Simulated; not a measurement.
Results of a calculation; reference values are marked as such.
Yb III, 68 electrons, occupied as [Xe] 4f14. Code: a radial shooting solver on a logarithmic mesh with Libxc functionals. Model: Dirac Kohn-Sham, LDA (Slater exchange, Perdew-Wang correlation), spin-unpolarised, spherical densities, finite nucleus; Fermi nuclear charge, rms radius 5.3108 fm.

Unscreened Slater integrals over Kohn-Sham orbitals (eV). Large and small components are both included. Empty in this configuration: 6s1/2.

F0(4f7/2,4f7/2): 32.791
F2(4f7/2,4f7/2): 15.081
F4(4f7/2,4f7/2): 9.3710
F6(4f7/2,4f7/2): 6.7170
F0(4f7/2,4f5/2): 33.167
F2(4f7/2,4f5/2): 15.282
F4(4f7/2,4f5/2): 9.5010
G2(4f7/2,4f5/2): 15.238
G4(4f7/2,4f5/2): 9.4745
G6(4f7/2,4f5/2): 6.7930
F0(4f7/2,5p3/2): 20.013
F2(4f7/2,5p3/2): 6.6089
G2(4f7/2,5p3/2): 3.5431
G4(4f7/2,5p3/2): 2.6791
F0(4f7/2,5p1/2): 21.367
G4(4f7/2,5p1/2): 3.1795
F0(4f7/2,6s1/2): 9.9928
G3(4f7/2,6s1/2): 0.43064
F0(4f5/2,4f5/2): 33.552
F2(4f5/2,4f5/2): 15.492
F4(4f5/2,4f5/2): 9.6370
F0(4f5/2,5p3/2): 20.110
F2(4f5/2,5p3/2): 6.5402
G2(4f5/2,5p3/2): 3.4223
G4(4f5/2,5p3/2): 2.6029
F0(4f5/2,5p1/2): 21.482
G2(4f5/2,5p1/2): 4.1265
F0(4f5/2,6s1/2): 10.010
G3(4f5/2,6s1/2): 0.41206
F0(5p3/2,5p3/2): 16.617
F2(5p3/2,5p3/2): 8.8890
F0(5p3/2,5p1/2): 17.263
G2(5p3/2,5p1/2): 9.0885
F0(5p3/2,6s1/2): 9.4319
G1(5p3/2,6s1/2): 0.93477
F0(5p1/2,5p1/2): 18.013
F0(5p1/2,6s1/2): 9.5264
G1(5p1/2,6s1/2): 0.74238
F0(6s1/2,6s1/2): 7.6842

Run time: the calculation behind this took 0.25 s of wall time on one thread (processor not recorded).
